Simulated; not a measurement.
Reactions of `[F][Ti]([F])([F])[Cl]`.

Program: an electronic-structure code. Geometries: PBE0-D4/def2-TZVP. ΔE: electronic, gas phase. CCSD(T)/CBS adds triple-zeta CCSD(T) − MP2 to the extrapolated MP2 energy (def2 sets, frozen cores). This one scheme is used for every species. Functionals use def2-TZVPP. Elements past krypton have def2 core potentials. For Ge, Se, Sn, Ti outer-core shells are correlated without core-valence functions, which leaves a few kJ/mol of doubt a bond. Scalar relativity is left out up to krypton. One conformer a species, not always the lowest.

```tsv
reaction	HF/CBS(def2) (kJ/mol)	B2PLYP (kJ/mol)	ωB97X-V (kJ/mol)
`[F][Ti]([F])([F])[Cl]` + H₂Se → `[F][Ti]([F])([Cl])[SeH]` + H–F	95	67	84
`[F][Ti]([F])([F])[Cl]` + H₂S → `[F][Ti]([F])([SH])[Cl]` + H–F	100	76	89
`[F][Ti]([F])([F])[Cl]` + CH₃SH → `C[S][Ti]([F])([F])[Cl]` + H–F	104	70	84
`[F][Ti]([F])([F])[Cl]` + `CCO` → `CC[O][Ti]([F])([F])[F]` + HCl	-4	-6	-6
`[F][Ti]([F])([F])[Cl]` + H₂Se → `[F][Ti]([F])([F])[SeH]` + HCl	65	50	56
`[F][Ti]([F])([F])[Cl]` + `C[O][Ge]([F])([F])[SeH]` → `[F][Ti]([F])([Cl])[SeH]` + `C[O][Ge]([F])([F])[F]`	70	65	82
`[F][Ti]([F])([F])[Cl]` + `[SH][Ti]([SH])([SH])[SH]` → `[F][Ti]([F])([SH])[Cl]` + `[F][Ti]([SH])([SH])[SH]`	-8	1	-5
`[F][Ti]([F])([F])[Cl]` + HCl → `[F][Ti]([F])([Cl])[Cl]` + H–F	31	21	31
`[F][Ti]([F])([F])[Cl]` + `C#C[SiH](F)CF` → `C#[C][Ti]([F])([F])[Cl]` + `FC[SiH](F)F`	23	30	40
`[F][Ti]([F])([F])[Cl]` + `C[S][SnH2][CH3]` → `C[S][Ti]([F])([F])[Cl]` + `[CH3][SnH2][F]`	77	58	71
```

Give the CCSD(T)/CBS values in the same order. (Best estimate.)

The calculation gave: 55, 65, 55, -9, 47, 64, 0, 12, 23, 58 kJ/mol.

Largest T1 diagnostic: 0.029, for `[SH][Ti]([SH])([SH])[SH]`, so its coupled-cluster energy is less sure.

Wall times of runs on species here (2 to 12 atoms): PBE0-D4/def2-TZVPP single point (22 runs), 0.15 to 24 s each on 2 to 4 threads, plus one NVIDIA H100 GPU for 4 of the runs; PBE0-D4/def2-TZVP vibrational analysis (18 runs), 1.2 s to 2.7 min each on 2 to 4 threads, plus one NVIDIA H100 GPU for 2 of the runs. They ran on various AMD EPYC, Arm Neoverse and Intel Xeon processors (where recorded). Some hosts and some GPUs were shared with other jobs. The program was a development build.
